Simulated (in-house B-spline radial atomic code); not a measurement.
Successive ionisation energies of meitnerium; each step leads to the configuration of the next row (after the last: [Xe] 4f14 5d10 5f5/2(1) 6s1). Dirac energy differences include first-order Breit, QED and recoil terms. NIST's values go from ground level to ground level; the uncertainty of those that are theory runs from under 0.1 % in few-electron ions to several per cent in heavy many-electron ones. Computed with an all-electron radial atomic-structure program (B-spline basis): Dirac-Hartree-Fock, jj configuration that fills j = l - 1/2 first, finite nuclei.

For ions that NIST doesn't list, the configuration is carried over from the isoelectronic series.

A number in brackets counts the electrons of a j subshell.

```json
{"ion": "Mt15+", "configuration": "[Rn] 5f5/2(6) 5f7/2(2)", "ionisation energy (eV)": "346.0", "tabulated value (eV)": "346", "tabulated kind": "tabulated theory", "computed minus tabulated (eV)": "0.0", "highest orbital": "6p3/2", "largest mean radius (bohr)": "1.1065"}
{"ion": "Mt16+", "configuration": "[Rn] 5f5/2(6) 5f7/2(1)", "ionisation energy (eV)": "375.5", "tabulated value (eV)": "386", "tabulated kind": "tabulated theory", "computed minus tabulated (eV)": "-10.5", "highest orbital": "6p3/2", "largest mean radius (bohr)": "1.0892"}
{"ion": "Mt17+", "configuration": "[Rn] 5f5/2(6)", "ionisation energy (eV)": "415.2", "tabulated value (eV)": "406", "tabulated kind": "tabulated theory", "computed minus tabulated (eV)": "9.2", "highest orbital": "6p3/2", "largest mean radius (bohr)": "1.0727"}
{"ion": "Mt18+", "configuration": "[Rn] 5f5/2(5)", "ionisation energy (eV)": "446.2", "tabulated value (eV)": "445", "tabulated kind": "tabulated theory", "computed minus tabulated (eV)": "1.2", "highest orbital": "6p3/2", "largest mean radius (bohr)": "1.0566"}
{"ion": "Mt19+", "configuration": "[Rn] 5f5/2(4)", "ionisation energy (eV)": "-", "tabulated value (eV)": "-", "tabulated kind": "-", "computed minus tabulated (eV)": "-", "highest orbital": "6p3/2", "largest mean radius (bohr)": "1.0412"}
{"ion": "Mt20+", "configuration": "[Xe] 4f14 5d10 5f5/2(6) 5f7/2(2) 6s2 6p1/2(1)", "ionisation energy (eV)": "462.9", "tabulated value (eV)": "-", "tabulated kind": "-", "computed minus tabulated (eV)": "-", "highest orbital": "6p1/2", "largest mean radius (bohr)": "0.92871"}
{"ion": "Mt21+", "configuration": "[Xe] 4f14 5d10 5f5/2(6) 5f7/2(2) 6s2", "ionisation energy (eV)": "?", "tabulated value (eV)": "-", "tabulated kind": "-", "computed minus tabulated (eV)": "-", "highest orbital": "?", "largest mean radius (bohr)": "?"}
{"ion": "Mt22+", "configuration": "[Xe] 4f14 5d10 5f5/2(6) 5f7/2(1) 6s2", "ionisation energy (eV)": "528.2", "tabulated value (eV)": "-", "tabulated kind": "-", "computed minus tabulated (eV)": "-", "highest orbital": "5f7/2", "largest mean radius (bohr)": "0.8797"}
{"ion": "Mt23+", "configuration": "[Xe] 4f14 5d10 5f5/2(6) 6s2", "ionisation energy (eV)": "570.8", "tabulated value (eV)": "-", "tabulated kind": "-", "computed minus tabulated (eV)": "-", "highest orbital": "5f5/2", "largest mean radius (bohr)": "0.87111"}
{"ion": "Mt24+", "configuration": "[Xe] 4f14 5d10 5f5/2(5) 6s2", "ionisation energy (eV)": "?", "tabulated value (eV)": "-", "tabulated kind": "-", "computed minus tabulated (eV)": "-", "highest orbital": "?", "largest mean radius (bohr)": "?"}
{"ion": "Mt25+", "configuration": "[Xe] 4f14 5d10 5f5/2(4) 6s2", "ionisation energy (eV)": "638.5", "tabulated value (eV)": "-", "tabulated kind": "-", "computed minus tabulated (eV)": "-", "highest orbital": "5f5/2", "largest mean radius (bohr)": "0.85429"}
{"ion": "Mt26+", "configuration": "[Xe] 4f14 5d10 5f5/2(3) 6s2", "ionisation energy (eV)": "?", "tabulated value (eV)": "-", "tabulated kind": "-", "computed minus tabulated (eV)": "-", "highest orbital": "?", "largest mean radius (bohr)": "?"}
{"ion": "Mt27+", "configuration": "[Xe] 4f14 5d10 5f5/2(2) 6s2", "ionisation energy (eV)": "708.3", "tabulated value (eV)": "-", "tabulated kind": "-", "computed minus tabulated (eV)": "-", "highest orbital": "6s1/2", "largest mean radius (bohr)": "0.83834"}
{"ion": "Mt28+", "configuration": "[Xe] 4f14 5d10 5f5/2(1) 6s2", "ionisation energy (eV)": "729.8", "tabulated value (eV)": "-", "tabulated kind": "-", "computed minus tabulated (eV)": "-", "highest orbital": "6s1/2", "largest mean radius (bohr)": "0.83066"}
```

(1) Fill in the row of Mt21+.

(2) Fill in the row of Mt24+.

(3) Fill in the row of Mt26+.

## Answers

(1) ionisation energy (eV): 496.0; highest orbital: 5f7/2; largest mean radius (bohr): 0.88853.

(2) ionisation energy (eV): 604.4; highest orbital: 5f5/2; largest mean radius (bohr): 0.86259.

(3) ionisation energy (eV): 673.2; highest orbital: 6s1/2; largest mean radius (bohr): 0.84621.

Run times: 15 timed runs behind this needed 0.92 to 1.6 s of wall time each (median 1.3 s), on one thread (processor not recorded).
